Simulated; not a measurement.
The numbers below are computed, except where a source is named.
Db+, 104 electrons, occupied as [Rn] 5f14 6d1 7s2 7d1 (not the ground configuration). Code: a radial shooting solver on a logarithmic mesh with Libxc functionals. Model: Dirac Kohn-Sham, PBE, spin-unpolarised, spherical densities, point nucleus; open shells fill j = l - 1/2 first.

Radial electron density D(r) = 4 pi r^2 rho(r):

r (bohr)  D(r) (e/bohr)
0.001558          79.83
0.002198          108.3
0.003076          138.4
0.004304          164.6
0.006071          178.7
0.008495          173.9
0.01198           157.5
0.01677           154.5
0.02346           182.0
0.0331            209.6
0.04632           190.0
0.06533           174.2
0.09142           208.2
0.1279            177.8
0.1805            142.3
0.2525            157.5
0.3534            87.83
0.4984            60.65
0.6975            51.61
0.9839            28.07
1.377             12.76
1.927             4.375
2.718             1.555
3.803            0.5034
5.321            0.2315
7.506            0.1522
10.5            0.03340
14.82          0.001472

D(r) has 5 maxima, at r = 0.00658, 0.0342, 0.0982, 0.235, 0.536 bohr, and minima at 0.0149, 0.0603, 0.171, 0.479 bohr, inside which lie 2.18, 10.68, 30.39, 63.97 electrons.

The calculation behind this took 0.25 s of wall time on one thread (processor not recorded).
